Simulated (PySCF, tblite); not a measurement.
Isomers of C7H8N2Si. Calculated harmonic vibrations of the isolated species, GFN2-xTB (tblite), most abundant isotopes, no scaling. The method is semi-empirical: single wavenumbers can be off by several per cent or more. Modes of hydrogen on silicon can be 10 to 20 % off. One conformer each.

Electronic energies: PBE0/pcSseg-1 single points on the GFN2-xTB geometries (PySCF, gas phase).

| SMILES | electronic energy, lowest = 0 (kJ/mol) |
| --- | --- |
| N#Cc1ccccc1[SiH2]N | 0.0 |
| C=C1C[C@@](C#N)(CC#N)[SiH2]1 | 256.9 |
| C#Cc1nncc([SiH3])c1C | 344.9 |

How do GFN2-xTB zero-point energies change the relative energies?

```csv
SMILES,ZPE (kJ/mol),of it from modes above 1550 cm⁻¹,electronic (kJ/mol),"with ZPE, lowest = 0 (kJ/mol)",lowest mode (cm⁻¹),rings
N#Cc1ccccc1[SiH2]N,336.5,175.0,0.0,0.0,50,1
C=C1C[C@@](C#N)(CC#N)[SiH2]1,332.0,174.3,256.9,252.4,20,1
C#Cc1nncc([SiH3])c1C,323.6,147.0,344.9,332.0,32,1
```

The zero-point energies span 12.9 kJ/mol, from `C#Cc1nncc([SiH3])c1C` to `N#Cc1ccccc1[SiH2]N`. The order is unchanged.

And how do the electronic energies of GFN2-xTB itself compare?

`N#Cc1ccccc1[SiH2]N` 0.0; `C=C1C[C@@](C#N)(CC#N)[SiH2]1` 236.5; `C#Cc1nncc([SiH3])c1C` 177.4 kJ/mol, lowest = 0. Against the energies above, taken from the same isomer `N#Cc1ccccc1[SiH2]N`, the largest difference is 167.5 kJ/mol.

Wall time of the runs with 18 atoms in the input, where recorded: PBE0/pcSseg-1 NMR shielding in PySCF (3 runs), 29 s to 1.7 min each. They ran on one thread of AMD EPYC or Arm Neoverse N1 (where recorded). The times give a sense of scale. Some hosts were shared with other jobs, which can slow a run.
